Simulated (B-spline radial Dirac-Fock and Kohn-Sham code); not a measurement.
**Cm⁴⁺: non-radiative channels of the K vacancy**

System: the Cm⁴⁺ ion, configuration [Rn] 5f6.

Input file task.json (cfg lists n, l and occupation; rrms is the nuclear radius in fm):

```json
{"items": [{
  "Z": 96,
  "q": 4,
  "cfg": [[1, 0, 2], [2, 0, 2], [2, 1, 6], [3, 0, 2], [3, 1, 6], [3, 2, 10], [4, 0, 2], [4, 1, 6], [4, 2, 10], [4, 3, 14], [5, 0, 2], [5, 1, 6], [5, 2, 10], [5, 3, 6], [6, 0, 2], [6, 1, 6]],
  "A": 247,
  "rrms": 5.8153,
  "do": ["binding", "quiet", "decay"],
  "holes": ["K", "L1", "L2", "L3", "M1", "M2", "M3", "M4", "M5", "N1", "N2", "N3", "N4", "N5", "N6", "N7"]
}]}
```

Command: `python xray_run.py task.json out`

Model: a relativistic independent-particle model: LDA orbitals of the hole state, radiative multipoles to third order, Auger rates from the Coulomb interaction with a continuum orbital, Dirac-Fock energies. Program: a radial B-spline solver. Kinetic energies are configuration averages from the vacuum level; the two-hole energies are estimated from single-hole states. The rates lack the Breit term, which in heavy atoms raises K-L1L1 and K-L1L2.

```csv
transition,kinetic energy (eV),width (meV),share (%)
K-L1L1,78772.0,233,10.5
K-L1L2,79654.6,382,17.2
K-L1L3,84383.2,182,8.2
K-L2L3,85194.1,393,17.7
K-L3L3,89913.5,118,5.3
K-L1M1,97167.9,96.2,4.3
K-L1M2,97546.1,90.2,4.1
K-L2M1,98034.0,63.4,2.9
K-L2M3,99539.4,83.7,3.8
K-L3M2,103107.6,70.5,3.2
```

The listed channels hold 77 % of the non-radiative rate. Summed by principal shells, of 2.22 eV in all: KLL 60.0 %, KLM 26.1 %, KLN 6.9 %, KMM 2.7 %, KLO 1.8 %, KMN 1.4 %.

Values without a named source are computed, but for edge energies of neutral atoms, which are taken from tables.
